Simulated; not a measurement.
Two members of one family (Series AuX(CO)), computed with an electronic-structure code in the gas phase; def2 core potentials for Au, no spin–orbit coupling. The two geometries come from different levels. Binding counts from free atoms in the multiplicity of their measured ground term, without zero-point energy. Names give formal oxidation states. The structures are stationary points that may keep the symmetry of their start.

First: Au(CO)Br (singlet, charge 0, r2SCAN-D4/def2-SVP geometry).

```xyz
4

Au   -0.201   -0.589   -0.150
C     0.394    1.156    0.295
O     0.752    2.205    0.561
Br   -0.945   -2.773   -0.707
```

| level | HOMO (eV) | LUMO (eV) | gap (eV) | binding per atom (eV) |
| --- | --- | --- | --- | --- |
| PBE-D4/def2-SVP | -6.57 | -3.23 | 3.34 | 4.23 |
| PBE-D4/def2-TZVP | -6.74 | -3.31 | 3.43 | 4.21 |
| r2SCAN-D4/def2-TZVPD | -7.03 | -3.21 | 3.82 | 4.08 |
| PBE0-D4/def2-SVP | -7.65 | -2.42 | 5.23 | 3.97 |
| ωB97M-V/def2-TZVP | -9.86 | -0.45 | 9.41 | 3.95 |

Metal–donor distances: 1 × C 1.90 Å, 1 × Br 2.37 Å.

Second: Au(CO)Cl (singlet, charge 0, PBE-D4/def2-TZVP geometry).

```csv
atom,x (Å),y (Å),z (Å)
Au1,-0.400,-0.370,0.388
C2,0.724,0.669,-0.707
O3,1.409,1.302,-1.371
Cl4,-1.733,-1.602,1.690
```

Question: What does the change do? Estimate second minus first.

Answer: 
| level | Δ HOMO (eV) | Δ LUMO (eV) | Δ gap (eV) | Δ binding per atom (eV) |
| --- | --- | --- | --- | --- |
| PBE-D4/def2-SVP | -0.34 | 0.02 | 0.36 | 0.09 |
| PBE-D4/def2-TZVP | -0.36 | 0.00 | 0.36 | 0.09 |
| r2SCAN-D4/def2-TZVPD | -0.39 | 0.00 | 0.39 | 0.09 |
| PBE0-D4/def2-SVP | -0.44 | 0.04 | 0.47 | 0.08 |
| ωB97M-V/def2-TZVP | -0.52 | 0.04 | 0.57 | 0.10 |

Metal–donor distances: 1 × C 1.88 Å, 1 × Cl 2.23 Å.

Timing: 20 timed runs behind this (inputs of 4 atoms) took 0.4 s to 2.2 min of wall time each (median 3.2 s), on 4 threads of Arm Neoverse N1 or Intel Xeon Platinum 8581C. Among them: PBE-D4/def2-SVP single point (2 runs), 0.4 to 1.1 s each; PBE0-D4/def2-TZVP single point (2 runs), 0.85 to 2.8 s each; PBE-D4/def2-TZVP single point (6 runs), 0.8 to 70 s each; r2SCAN-D4/def2-TZVPD single point (4 runs), 1.6 s to 2.2 min each. This isn't a like-for-like benchmark. The hosts were shared, so the times are rough. The program was a development build.
